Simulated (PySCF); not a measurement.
The geometry has C3 symmetry (within 0.05 Å) and had no frequency check at the DFT level, so a distortion to lower symmetry isn't ruled out.

Delta-SCF ions had no search for a lower state. Excitations are Tamm–Dancoff values on a coarser integration grid. The basis has no diffuse functions, so Rydberg states are missing or too high.

**C9H27BO3Si3 with the pieces (SMILES) C[Si](C)(C)OB(O[Si](C)(C)C)O[Si](C)(C)C (charge 0, multiplicity 1)**

Computed with ωB97X-D3(BJ)/def2-SVP // PBE0-D3(BJ)/def2-SVP in PySCF.

```json
{
  "HOMO": "-10.40 eV",
  "dipole_moment": "0.01 D",
  "LUMO": "2.99 eV",
  "HOMO–LUMO gap": "13.39 eV",
  "S1 excitation (TDA)": "9.10 eV",
  "S1 oscillator strength": "0.000",
  "brightest of the four lowest singlets (TDA)": "9.23 eV",
  "T1 excitation (TDA)": "8.84 eV",
  "S1–T1 gap (TDA)": "0.26 eV",
  "vertical ionisation energy (Delta-SCF)": "10.15 eV",
  "total_energy": "-1478.2967 Ha",
  "cost": "about 2.5 core-hours (a rough figure)"
}
```

```xyz
43

C     -2.4797    -1.7065    -1.7953
Si    -1.8464    -2.0420    -0.0666
C     -1.5490    -3.8690     0.2036
C     -3.0025    -1.3438     1.2287
O     -0.3227    -1.3254     0.1099
B     -0.0016    -0.0022     0.0039
O      1.2920     0.4024     0.1714
Si     2.6469    -0.5501     0.5212
C      2.3852    -1.3941     2.1712
C      4.0732     0.6581     0.5947
C      2.8870    -1.7999    -0.8511
O     -0.9744     0.9167    -0.2696
Si    -0.8011     2.5909    -0.4522
C     -0.1479     3.3139     1.1458
C     -2.5267     3.2118    -0.8218
C      0.3621     2.9310    -1.8785
H     -2.6049    -0.6236    -1.9443
H     -3.4510    -2.1966    -1.9677
H     -1.7720    -2.0791    -2.5520
H     -2.4843    -4.4433     0.1119
H     -0.8346    -4.2623    -0.5359
H     -1.1340    -4.0534     1.2065
H     -2.6037    -1.5083     2.2416
H     -3.1227    -0.2608     1.0772
H     -3.9962    -1.8160     1.1735
H      2.2043    -0.6542     2.9665
H      3.2634    -1.9941     2.4579
H      1.5116    -2.0611     2.1159
H      4.1910     1.1819    -0.3669
H      5.0208     0.1440     0.8201
H      3.9040     1.4168     1.3747
H      3.7846    -2.4148    -0.6787
H      3.0002    -1.2982    -1.8249
H      2.0134    -2.4669    -0.9064
H     -0.8157     3.0736     1.9878
H     -0.0611     4.4102     1.0826
H      0.8471     2.8983     1.3656
H     -2.5364     4.3043    -0.9609
H     -2.9210     2.7487    -1.7399
H     -3.2150     2.9680     0.0026
H      0.4684     4.0125    -2.0587
H      1.3568     2.5157    -1.6575
H     -0.0073     2.4665    -2.8062
```
Charge 0, spin multiplicity 1.
